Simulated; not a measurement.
Geometry (Å), basis def2-TZVP:
```xyz
4

Ru     0.11610    -0.12193     0.05382
O      1.41993    -0.24173    -0.82077
O     -0.62498    -0.65883     1.33490
O     -0.89088     1.05410    -0.67628
```

Output of a run of the program:

```
Functional definition: B3LYP
integrals: 0.05 GiB planned
831 factors; their error is unknown
mean field: 0.59 GiB planned
mean field evaluation 1: about -8704.8630 eV, gradient 7.9e1 eV
mean field evaluation 2: about -8511.9094 eV, gradient 2.2e2 eV
mean field evaluation 4: about -8717.0266 eV, gradient 4.4e1 eV
mean field evaluation 8: about -8723.9151 eV, gradient 3.2e-1 eV
mean field evaluation 16: about -8723.9438 eV, gradient 1.0e-3 eV
mean field -8723.94376645 eV, -320.5990201156 hartree, gradient 5.4e-5 eV, S^2 2.007924; 2 other end points of the search recorded, 0 dependent functions left out
the calculation of the forces begins
reference -8723.94400232 eV, -320.5990287837 hartree; 21, 19 occupied and 112, 114 virtual orbitals, 831 factors
relax step   1: F+E_penalty+E_count = -8724.08673518 eV  Δ(F+E_penalty+E_count) = +0.000e0 eV  max|allowed force component| = 7.302e0 eV/Å  Δτ_max = 0.0000 Å  (64 SCF iters, accepted)
these checks for a lower state are left out or cut short: starts, cluster_reference, orbital_swaps, neighbouring_geometries, increment
integrals: 0.05 GiB planned
831 factors; their error is unknown
mean field: 0.59 GiB planned
mean field evaluation 32: about -8724.8699 eV, gradient 3.6e-5 eV
mean field -8724.86988936 eV, -320.6330545048 hartree, gradient 2.7e-5 eV, S^2 2.009725; 0 other end points of the search recorded, 0 dependent functions left out
the calculation of the forces begins
reference -8724.87012506 eV, -320.6330631666 hartree; 21, 19 occupied and 112, 114 virtual orbitals, 831 factors
relax step   2: F+E_penalty+E_count = -8725.01054398 eV  Δ(F+E_penalty+E_count) = -9.238e-1 eV  max|allowed force component| = 1.435e0 eV/Å  Δτ_max = 0.0821 Å  (68 SCF iters, accepted)
these checks for a lower state are left out or cut short: starts, cluster_reference, orbital_swaps, neighbouring_geometries, increment
integrals: 0.05 GiB planned
831 factors; their error is unknown
mean field: 0.59 GiB planned
mean field -8724.95635046 eV, -320.6362318915 hartree, gradient 7.1e-6 eV, S^2 2.009608; 0 other end points of the search recorded, 0 dependent functions left out
the calculation of the forces begins
reference -8724.95658645 eV, -320.6362405641 hartree; 21, 19 occupied and 112, 114 virtual orbitals, 831 factors
relax step   3: F+E_penalty+E_count = -8725.09640003 eV  Δ(F+E_penalty+E_count) = -8.586e-2 eV  max|allowed force component| = 3.874e-1 eV/Å  Δτ_max = 0.0405 Å  (72 SCF iters, accepted)
these checks for a lower state are left out or cut short: starts, cluster_reference, orbital_swaps, neighbouring_geometries, increment
integrals: 0.05 GiB planned
831 factors; their error is unknown
mean field: 0.59 GiB planned
mean field evaluation 64: about -8724.9704 eV, gradient 1.8e-5 eV
mean field -8724.97043836 eV, -320.6367496122 hartree, gradient 8.6e-6 eV, S^2 2.009390; 0 other end points of the search recorded, 0 dependent functions left out
the calculation of the forces begins
reference -8724.97067436 eV, -320.6367582851 hartree; 21, 19 occupied and 112, 114 virtual orbitals, 831 factors
relax step   4: F+E_penalty+E_count = -8725.11047828 eV  Δ(F+E_penalty+E_count) = -1.408e-2 eV  max|allowed force component| = 2.134e-1 eV/Å  Δτ_max = 0.0375 Å  (80 SCF iters, accepted)
these checks for a lower state are left out or cut short: starts, cluster_reference, orbital_swaps, neighbouring_geometries, increment
integrals: 0.05 GiB planned
831 factors; their error is unknown
mean field: 0.59 GiB planned
mean field -8724.97086536 eV, -320.6367653045 hartree, gradient 3.7e-6 eV, S^2 2.011979; 0 other end points of the search recorded, 0 dependent functions left out
the calculation of the forces begins
reference -8724.97110082 eV, -320.6367739574 hartree; 21, 19 occupied and 112, 114 virtual orbitals, 831 factors
relax step   5: F+E_penalty+E_count = -8725.11110231 eV  Δ(F+E_penalty+E_count) = -6.240e-4 eV  max|allowed force component| = 2.634e-1 eV/Å  Δτ_max = 0.0860 Å  (72 SCF iters, accepted)
these checks for a lower state are left out or cut short: starts, cluster_reference, orbital_swaps, neighbouring_geometries, increment
integrals: 0.05 GiB planned
831 factors; their error is unknown
[...]
these checks for a lower state are left out or cut short: starts, cluster_reference, orbital_swaps, neighbouring_geometries, increment
integrals: 0.05 GiB planned
831 factors; their error is unknown
mean field: 0.59 GiB planned
mean field evaluation 160: about -8724.9493 eV, gradient 2.1e-2 eV
mean field -8724.97496560 eV, -320.6369159853 hartree, gradient 1.2e-5 eV, S^2 2.033183; 0 other end points of the search recorded, 0 dependent functions left out
the calculation of the forces begins
reference -8724.97520121 eV, -320.6369246437 hartree; 21, 19 occupied and 112, 114 virtual orbitals, 831 factors
relax step  13: F+E_penalty+E_count = -8725.11525081 eV  Δ(F+E_penalty+E_count) = -9.196e-4 eV  max|allowed force component| = 1.687e-1 eV/Å  Δτ_max = 0.0074 Å  (64 SCF iters, accepted)
these checks for a lower state are left out or cut short: starts, cluster_reference, orbital_swaps, neighbouring_geometries, increment
integrals: 0.05 GiB planned
831 factors; their error is unknown
mean field: 0.59 GiB planned
mean field -8724.97650960 eV, -320.6369727264 hartree, gradient 5.8e-6 eV, S^2 2.046814; 0 other end points of the search recorded, 0 dependent functions left out
the calculation of the forces begins
reference -8724.97674531 eV, -320.6369813886 hartree; 21, 19 occupied and 112, 114 virtual orbitals, 831 factors
relax step  14: F+E_penalty+E_count = -8725.11675028 eV  Δ(F+E_penalty+E_count) = -1.499e-3 eV  max|allowed force component| = 2.087e-1 eV/Å  Δτ_max = 0.0119 Å  (68 SCF iters, accepted)
these checks for a lower state are left out or cut short: starts, cluster_reference, orbital_swaps, neighbouring_geometries, increment
integrals: 0.05 GiB planned
831 factors; their error is unknown
mean field: 0.59 GiB planned
mean field -8724.97872269 eV, -320.6370540560 hartree, gradient 1.5e-5 eV, S^2 2.063437; 0 other end points of the search recorded, 0 dependent functions left out
the calculation of the forces begins
reference -8724.97895854 eV, -320.6370627231 hartree; 21, 19 occupied and 112, 114 virtual orbitals, 831 factors
relax step  15: F+E_penalty+E_count = -8725.11890316 eV  Δ(F+E_penalty+E_count) = -2.153e-3 eV  max|allowed force component| = 2.409e-1 eV/Å  Δτ_max = 0.0174 Å  (68 SCF iters, accepted)
these checks for a lower state are left out or cut short: starts, cluster_reference, orbital_swaps, neighbouring_geometries, increment
integrals: 0.05 GiB planned
831 factors; their error is unknown
mean field: 0.59 GiB planned
mean field evaluation 192: about -8724.9814 eV, gradient 8.6e-3 eV
mean field -8724.98140804 eV, -320.6371527406 hartree, gradient 1.3e-5 eV, S^2 2.080753; 0 other end points of the search recorded, 0 dependent functions left out
the calculation of the forces begins
reference -8724.98164402 eV, -320.6371614129 hartree; 21, 19 occupied and 112, 114 virtual orbitals, 831 factors
relax step  16: F+E_penalty+E_count = -8725.12152420 eV  Δ(F+E_penalty+E_count) = -2.621e-3 eV  max|allowed force component| = 2.577e-1 eV/Å  Δτ_max = 0.0231 Å  (73 SCF iters, accepted)
these checks for a lower state are left out or cut short: starts, cluster_reference, orbital_swaps, neighbouring_geometries, increment
integrals: 0.05 GiB planned
831 factors; their error is unknown
mean field: 0.58 GiB planned
mean field -8724.98398584 eV, -320.6372474731 hartree, gradient 2.2e-5 eV, S^2 2.095364; 0 other end points of the search recorded, 0 dependent functions left out
the calculation of the forces begins
reference -8724.98422192 eV, -320.6372561489 hartree; 21, 19 occupied and 112, 114 virtual orbitals, 831 factors
relax step  17: F+E_penalty+E_count = -8725.12405342 eV  Δ(F+E_penalty+E_count) = -2.529e-3 eV  max|allowed force component| = 2.533e-1 eV/Å  Δτ_max = 0.0268 Å  (59 SCF iters, accepted)
these checks for a lower state are left out or cut short: starts, cluster_reference, orbital_swaps, neighbouring_geometries, increment
integrals: 0.05 GiB planned
831 factors; their error is unknown
mean field: 0.58 GiB planned
mean field -8724.93671289 eV, -320.6355102242 hartree, gradient 4.4e-5 eV, S^2 2.127204; 0 other end points of the search recorded, 0 dependent functions left out
the calculation of the forces begins
reference -8724.93694912 eV, -320.6355189054 hartree; 21, 19 occupied and 112, 114 virtual orbitals, 831 factors
relax step  18: F+E_penalty+E_count = -8725.07634361 eV  Δ(F+E_penalty+E_count) = +4.771e-2 eV  max|allowed force component| = 9.004e-1 eV/Å  Δτ_max = 0.1716 Å  (65 SCF iters, rejected (line search))
these checks for a lower state are left out or cut short: starts, cluster_reference, orbital_swaps, neighbouring_geometries, increment
integrals: 0.05 GiB planned
831 factors; their error is unknown
mean field: 0.58 GiB planned
mean field evaluation 224: about -8724.9707 eV, gradient 1.3e-5 eV
mean field -8724.97068112 eV, -320.6367585337 hartree, gradient 1.7e-5 eV, S^2 2.159691; 0 other end points of the search recorded, 0 dependent functions left out
the calculation of the forces begins
reference -8724.97091765 eV, -320.6367672261 hartree; 21, 19 occupied and 112, 114 virtual orbitals, 831 factors
relax step  19: F+E_penalty+E_count = -8725.11013407 eV  Δ(F+E_penalty+E_count) = +1.392e-2 eV  max|allowed force component| = 8.518e-1 eV/Å  Δτ_max = 0.0847 Å  (65 SCF iters, rejected (line search))
these checks for a lower state are left out or cut short: starts, cluster_reference, orbital_swaps, neighbouring_geometries, increment
integrals: 0.05 GiB planned
831 factors; their error is unknown
mean field: 0.59 GiB planned
mean field -8724.99145719 eV, -320.6375220400 hartree, gradient 3.1e-5 eV, S^2 2.138215; 0 other end points of the search recorded, 0 dependent functions left out
the calculation of the forces begins
reference -8724.99169335 eV, -320.6375307189 hartree; 21, 19 occupied and 112, 114 virtual orbitals, 831 factors
relax step  20: F+E_penalty+E_count = -8725.13142414 eV  Δ(F+E_penalty+E_count) = -7.371e-3 eV  max|allowed force component| = 1.333e-1 eV/Å  Δτ_max = 0.0423 Å  (61 SCF iters, accepted)
these checks for a lower state are left out or cut short: starts, cluster_reference, orbital_swaps, neighbouring_geometries, increment
integrals: 0.05 GiB planned
831 factors; their error is unknown
mean field: 0.59 GiB planned
mean field -8724.99195704 eV, -320.6375404091 hartree, gradient 1.9e-5 eV, S^2 2.137676; 0 other end points of the search recorded, 0 dependent functions left out
the calculation of the forces begins
reference -8724.99219328 eV, -320.6375490908 hartree; 21, 19 occupied and 112, 114 virtual orbitals, 831 factors
relax step  21: F+E_penalty+E_count = -8725.13192342 eV  Δ(F+E_penalty+E_count) = -4.993e-4 eV  max|allowed force component| = 7.156e-2 eV/Å  Δτ_max = 0.0113 Å  (52 SCF iters, accepted)
these checks for a lower state are left out or cut short: starts, cluster_reference, orbital_swaps, neighbouring_geometries, increment
integrals: 0.05 GiB planned
831 factors; their error is unknown
mean field: 0.59 GiB planned
mean field -8724.99223162 eV, -320.6375505000 hartree, gradient 2.3e-5 eV, S^2 2.138481; 0 other end points of the search recorded, 0 dependent functions left out
the calculation of the forces begins
reference -8724.99246780 eV, -320.6375591795 hartree; 21, 19 occupied and 112, 114 virtual orbitals, 831 factors
relax step  22: F+E_penalty+E_count = -8725.13221317 eV  Δ(F+E_penalty+E_count) = -2.898e-4 eV  max|allowed force component| = 2.421e-2 eV/Å  Δτ_max = 0.0078 Å  (53 SCF iters, accepted)
these checks for a lower state are left out or cut short: starts, cluster_reference, orbital_swaps, neighbouring_geometries, increment
integrals: 0.05 GiB planned
831 factors; their error is unknown
mean field: 0.59 GiB planned
mean field -8724.99225395 eV, -320.6375513204 hartree, gradient 1.4e-5 eV, S^2 2.138442; 0 other end points of the search recorded, 0 dependent functions left out
the calculation of the forces begins
reference -8724.99249014 eV, -320.6375600004 hartree; 21, 19 occupied and 112, 114 virtual orbitals, 831 factors
relax step  23: F+E_penalty+E_count = -8725.13223112 eV  Δ(F+E_penalty+E_count) = -1.795e-5 eV  max|allowed force component| = 9.112e-4 eV/Å  Δτ_max = 0.0012 Å  (44 SCF iters, accepted)
these checks for a lower state are left out or cut short: starts, cluster_reference, orbital_swaps, neighbouring_geometries, increment
integrals: 0.05 GiB planned
831 factors; their error is unknown
mean field: 0.59 GiB planned
mean field evaluation 256: about -8724.9922 eV, gradient 8.0e-2 eV
mean field -8724.99225164 eV, -320.6375512355 hartree, gradient 1.4e-5 eV, S^2 2.138460; 0 other end points of the search recorded, 0 dependent functions left out
the calculation of the forces begins
reference -8724.99248783 eV, -320.6375599155 hartree; 21, 19 occupied and 112, 114 virtual orbitals, 831 factors
relax step  24: F+E_penalty+E_count = -8725.13222867 eV  Δ(F+E_penalty+E_count) = +2.455e-6 eV  max|allowed force component| = 1.658e-3 eV/Å  Δτ_max = 0.0022 Å  (50 SCF iters, accepted)
integrals: 0.05 GiB planned
831 factors; their error is unknown
mean field: 0.59 GiB planned
mean field evaluation 288: about -8724.9923 eV, gradient 5.6e-5 eV
mean field -8724.99225164 eV, -320.6375512355 hartree, gradient 1.8e-5 eV, S^2 2.138460; 3 other end points of the search recorded, 0 dependent functions left out
the calculation of the forces begins
reference -8724.99248783 eV, -320.6375599155 hartree; 21, 19 occupied and 112, 114 virtual orbitals, 831 factors
Total energy: -8725.13246486 eV, -320.6427039765 hartree
Atom 0 at    -0.012895    -0.020078     0.026880 Å, force    -0.001658    -0.001432    -0.000290 eV/Å
Atom 1 at     1.472442    -0.311600    -0.766597 Å, force     0.000675     0.000709    -0.000356 eV/Å
Atom 2 at    -0.514076    -0.802212     1.430858 Å, force     0.000238     0.000265     0.000731 eV/Å
Atom 3 at    -0.925300     1.165505    -0.799469 Å, force     0.000746     0.000459    -0.000085 eV/Å
Dipole moment:    -0.042225    -0.065895     0.124121 e Å
```

Question: Write an input that produces this run.

Answer: Several could match; the one computed here: 
Input:
```yaml
crystal:
  periodic: [false, false, false]
  atoms:
    - {symbol: Ru, position_ang: [0.11609782, -0.12193028, 0.05381794]}
    - {symbol: O, position_ang: [1.41993429, -0.24173305, -0.82076892]}
    - {symbol: O, position_ang: [-0.62497574, -0.65882538, 1.33489809]}
    - {symbol: O, position_ang: [-0.89088426, 1.05410461, -0.67627583]}
basis:
  gaussian:
    orbitals: def2-TZVP
hamiltonian:
  xc: b3lyp
  dispersion: d3bj
magnetization: {spin_polarized: true, initial_magnetization: 2}
relax: {f_tol: 0.002, max_steps: 150}
```

The determinant is spin-contaminated: <S^2> is 2.14 against 2.00 for a pure state.
